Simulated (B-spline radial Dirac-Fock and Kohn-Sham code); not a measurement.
## Fl: non-radiative channels of the 4f7/2 vacancy

System: the free flerovium atom in the configuration [Rn] 5f14 6d10 7s2 7p2 (predicted ground configuration).

The run's input, task.json:

```json
{"items": [{
  "Z": 114,
  "q": 0,
  "cfg": [[1, 0, 2], [2, 0, 2], [2, 1, 6], [3, 0, 2], [3, 1, 6], [3, 2, 10], [4, 0, 2], [4, 1, 6], [4, 2, 10], [4, 3, 14], [5, 0, 2], [5, 1, 6], [5, 2, 10], [5, 3, 14], [6, 0, 2], [6, 1, 6], [6, 2, 10], [7, 0, 2], [7, 1, 2]],
  "A": 290,
  "rrms": 6.1036,
  "do": ["binding", "quiet", "decay"],
  "holes": ["K", "L1", "L2", "L3", "M1", "M2", "M3", "M4", "M5", "N1", "N2", "N3", "N4", "N5", "N6", "N7"]
}]}
```

Run with: `python xray_run.py task.json out`

These are calculated numbers from a radial atomic solver; the model is independent-particle rates on relativistic LDA orbitals of the hole state (multipoles up to L = 3, Coulomb Auger matrix elements, transition energies from Dirac-Fock). Kinetic energies are configuration averages from the vacuum level; the two-hole energies are estimated from single-hole states.

| transition | kinetic energy (eV) | width (meV) | share (%) |
| --- | --- | --- | --- |
| N7-O1O6 | 73.56 | 50.1 | 3.1 |
| N7-O1O7 | 81.13 | 144 | 8.8 |
| N7-O3O4 | 186.2 | 40.2 | 2.4 |
| N7-O2O7 | 199.1 | 104 | 6.3 |
| N7-O3O5 | 222.4 | 68.2 | 4.2 |
| N7-O3O6 | 431.3 | 23.0 | 1.4 |
| N7-O3O7 | 439.4 | 174 | 10.6 |
| N7-O4O7 | 612.4 | 158 | 9.6 |
| N7-O5O7 | 648.3 | 201 | 12.2 |
| N7-O7P1 | 793.5 | 23.5 | 1.4 |
| N7-O7P2 | 839.0 | 22.6 | 1.4 |
| N7-O6O7 | 857.4 | 218 | 13.3 |
| N7-O7O7 | 865.2 | 227 | 13.8 |
| N7-O7P3 | 894.2 | 31.0 | 1.9 |
| N7-O7P4 | 950.9 | 21.4 | 1.3 |
| N7-O7P5 | 955.6 | 26.0 | 1.6 |

The listed channels hold 93 % of the non-radiative rate. Summed by principal shells, of 1.64 eV in all: NOO 88.9 %, NOP 10.5 %, NOQ 0.4 %.
